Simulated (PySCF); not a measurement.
A TDDFT job was run through a driver script with this input:

```
{"job": {"kind": "uv", "xc": "CAM-B3LYP", "basis": "def2-SVPD", "nstates": 8, "ntriplets": 3}, "charge": 0, "multiplicity": 1}
O      3.508410    -0.856236     0.579528
Si     2.303398    -0.252014    -0.315001
O      2.060416     1.283609     0.113796
S      0.547684    -1.449364     0.036677
Si    -0.978074    -0.006824    -0.368087
C     -2.684907    -0.415325     0.290227
C     -1.953885     0.691082     1.078954
H      3.628890    -1.797517     0.665599
H      2.577316    -0.201766    -1.734885
H      2.258129     1.581742     0.998438
H     -0.765882     0.747645    -1.583970
H     -3.557119    -0.097338    -0.260567
H     -2.866069    -1.335653     0.825005
H     -1.690743     0.439403     2.097206
H     -2.391979     1.676542     1.015580
```

Its output, with some lines taken out ([cut]):

```
coarse grid: 14176 points
cycle   1  E = -1207.8899266859  dE =  9.639e-01  |g| = 9.397e-01  |ddm| = 5.112e+00
cycle   2  E = -1207.8062467584  dE =  8.368e-02  |g| = 1.180e+00  |ddm| = 2.268e+00
cycle   3  E = -1208.0678813619  dE = -2.616e-01  |g| = 7.645e-02  |ddm| = 1.120e+00
cycle   4  E = -1208.0690824496  dE = -1.201e-03  |g| = 3.333e-02  |ddm| = 1.648e-01
cycle   5  E = -1208.0693878742  dE = -3.054e-04  |g| = 6.951e-03  |ddm| = 6.118e-02
cycle   6  E = -1208.0694004506  dE = -1.258e-05  |g| = 2.578e-03  |ddm| = 1.391e-02
cycle   7  E = -1208.0694021842  dE = -1.734e-06  |g| = 6.689e-04  |ddm| = 4.084e-03
final grid: 123408 points
cycle   8  E = -1208.2291424248  dE = -2.629e-05  |g| = 2.321e-03  |ddm| = 4.481e-02
cycle   9  E = -1208.2291425282  dE = -1.034e-07  |g| = 2.372e-03  |ddm| = 7.381e-03
cycle  10  E = -1208.2291439298  dE = -1.402e-06  |g| = 2.459e-04  |ddm| = 2.783e-03
cycle  11  E = -1208.2291439432  dE = -1.340e-08  |g| = 1.455e-04  |ddm| = 6.204e-04
cycle  12  E = -1208.2291439478  dE = -4.548e-09  |g| = 3.767e-05  |ddm| = 2.000e-04
cycle  13  E = -1208.2291439481  dE = -3.402e-10  |g| = 8.068e-06  |ddm| = 5.873e-05
converged SCF energy = -1208.2291439481

Static polarisability (au): isotropic 102.351, principal 87.037 90.661 129.356

Singlet excitations
state   eV       nm        f      main configurations
  1   5.5873    221.9   0.00546   H->L 0.60, H->L+6 0.11, H->L+1 0.09
[cut]
[cut]
  4   6.5337    189.8   0.05177   H->L+4 0.51, H-1->L 0.11, H->L+2 0.09
  5   6.6044    187.7   0.01996   H-1->L 0.35, H->L+3 0.18, H->L+4 0.12
  6   6.7473    183.8   0.03635   H->L+5 0.44, H->L+7 0.19
[cut]
  8   7.0265    176.5   0.04117   H-1->L+2 0.26, H->L+6 0.17, H->L+9 0.14

[cut]
```

Method used: PySCF, TDDFT CAM-B3LYP/def2-SVPD, vertical, gas phase, core orbitals frozen in the response. One conformer (not necessarily the lowest) at the GFN2-xTB geometry, without solvent, vibrations or thermal averaging.

**Question.** What stood in the cut lines?

**Answer.** 
```
  2   6.1303    202.2   0.05807   H->L+2 0.58, H->L+1 0.19, H->L+4 0.11
  3   6.3585    195.0   0.01575   H->L+1 0.43, H->L+2 0.20, H->L+3 0.17
  7   6.9036    179.6   0.00461   H->L+3 0.35, H->L+4 0.12
Triplet excitations (Tamm-Dancoff, eV): 5.1548 5.2044 6.1162
```

**Question.** What transition dipole goes with state 2?

**Answer.** |μ|² = 3f / (2ΔE) = 3 × 0.0581 / (2 × 0.2253) = 0.387 au, so |μ| = 1.58 D.

**Question.** What is the polarisability anisotropy, √(½[(α1 − α2)² + (α2 − α3)² + (α3 − α1)²])?

**Answer.** 40.63 au.

**Question.** What share of the summed oscillator strength falls to the strongest level in this window?

**Answer.** State 2 at 202 nm: 0.0581 of 0.2331, or 25%.

**Question.** Write the structure that the coordinates describe.

**Answer.** `O[SiH](O)S[SiH]1CC1` (C2H8O2SSi2), point group C1.

The SCF starts on a coarse grid; the energy jumps when the final grid takes over, and dE counts afresh there. H and L stand for HOMO and LUMO.

The values belong to the conformer `[OH:1][SiH:2]([OH:3])[S:4][SiH:5]1[CH2:6][CH2:7]1`: O1–Si2–S4–Si5 153°, Si2–S4–Si5–C6 -162°, H–O1–Si2–O3 162°, H–O3–Si2–O1 -28°.

The TDDFT CAM-B3LYP/def2-SVPD run behind this (15 atoms in its input) needed 55 s (wall time) on one thread of Arm Neoverse V1, with a peak memory of 1 GiB. The host was shared with other jobs.
